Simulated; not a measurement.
F II, 8 electrons, occupied as 1s1.75 2s2 2p4.25 (fractional occupations, a model configuration). All-electron calculation, scalar-relativistic Kohn-Sham, LDA (Slater exchange, Perdew-Wang correlation), spin-polarised, spherical densities, point nucleus; open shells are filled with parallel spins first. Program: a radial shooting solver on a logarithmic mesh with Libxc functionals.

Unscreened Slater integrals over Kohn-Sham orbitals (eV). They are taken over the spin-up orbitals.

\begin{tabular}{lr}
integral & value \\ \hline
F0(2p,2p) & 26.850 \\
F2(2p,2p) & 12.098 \\
F0(2p,2s) & 26.405 \\
G1(2p,2s) & 15.886 \\
F0(2p,1s) & 38.518 \\
G1(2p,1s) & 4.6453 \\
F0(2s,2s) & 26.221 \\
F0(2s,1s) & 37.281 \\
G0(2s,1s) & 2.8318 \\
F0(1s,1s) & 146.01 \\
\end{tabular}

Derived for the open shells (J is the average intra-shell exchange parameter used in DFT+U). 2p: J = F2/5 = 2.420 eV.

The calculation behind this took 0.08 s of wall time on one thread (processor not recorded).
